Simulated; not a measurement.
Spin-orbit splitting of the highest occupied p, d or f shell (eV) across the periodic table, neutral atoms in their NIST ground configurations, period by period with the f blocks last; some elements are not shown. All-electron calculation, Dirac Kohn-Sham, PBE, spin-unpolarised, spherical densities, finite nucleus; open shells are shared between the two j in proportion to 2j + 1; Fermi nuclear charge, rms radius of each element as measured or else 0.836 A^(1/3) + 0.57 fm. Program: a radial shooting solver on a logarithmic mesh with Libxc functionals.

B 0.00324(2p)  C 0.00874(2p)  N 0.0191(2p)  O 0.0365(2p)  F 0.0636(2p)  Ne 0.103(2p)
Mg 0.288(2p)  Al 0.0163(3p)  Si 0.0315(3p)  P 0.0535(3p)  S 0.0837(3p)  Cl 0.124(3p)  Ar 0.176(3p)
K 0.267(3p)  Ca 0.384(3p)  Sc 0.0303(3d)  Ti 0.0462(3d)  V 0.0656(3d)  Cr 0.0773(3d)  Mn 0.118(3d)  Fe 0.152(3d)  Co 0.192(3d)  Ni 0.239(3d)  Cu 0.270(3d)  Zn 0.357(3d)  Ga 0.116(4p)  Ge 0.187(4p)  As 0.273(4p)  Se 0.375(4p)  Br 0.496(4p)  Kr 0.636(4p)
Rb 0.879(4p)  Sr 1.16(4p)  Zr 0.129(4d)  Nb 0.155(4d)  Mo 0.204(4d)  Tc 0.286(4d)  Ru 0.322(4d)  Rh 0.392(4d)  Pd 0.435(4d)  Ag 0.557(4d)  Cd 0.696(4d)  In 0.299(5p)  Sn 0.444(5p)  Sb 0.608(5p)  Te 0.792(5p)  I 1.000(5p)  Xe 1.23(5p)
Cs 1.63(5p)  Ba 2.07(5p)  Lu 0.317(5d)  Hf 0.448(5d)  Ta 0.584(5d)  W 0.728(5d)  Re 0.882(5d)  Os 1.05(5d)  Ir 1.22(5d)  Pt 1.33(5d)  Au 1.53(5d)  Hg 1.83(5d)  Tl 1.04(6p)  Pb 1.46(6p)  Bi 1.92(6p)  Po 2.42(6p)  At 2.96(6p)  Rn 3.55(6p)
Fr 4.55(6p)  Ra 5.62(6p)  Lr 1.07(7p)  Rf 0.874(6d)  Db 1.12(6d)  Sg 1.38(6d)  Bh 1.64(6d)  Hs 1.92(6d)
La 0.188(5d)  Ce 0.202(5d)  Pr 0.340(4f)  Nd 0.403(4f)  Pm 0.469(4f)  Sm 0.540(4f)  Eu 0.616(4f)  Gd 0.267(5d)  Tb 0.784(4f)  Dy 0.877(4f)  Ho 0.976(4f)  Er 1.08(4f)  Tm 1.20(4f)  Yb 1.32(4f)
Ac 0.377(6d)  Th 0.520(6d)  Pa 0.697(5f)  U 0.491(6d)  Np 0.516(6d)  Pu 1.01(5f)  Am 1.15(5f)  Cm 0.571(6d)  Bk 1.45(5f)  Cf 1.61(5f)  Es 1.78(5f)  Fm 1.96(5f)  Md 2.14(5f)  No 2.33(5f)

Cost: 102 timed runs behind this took 0.06 to 0.48 s of wall time each (median 0.21 s), on one thread (processor not recorded).
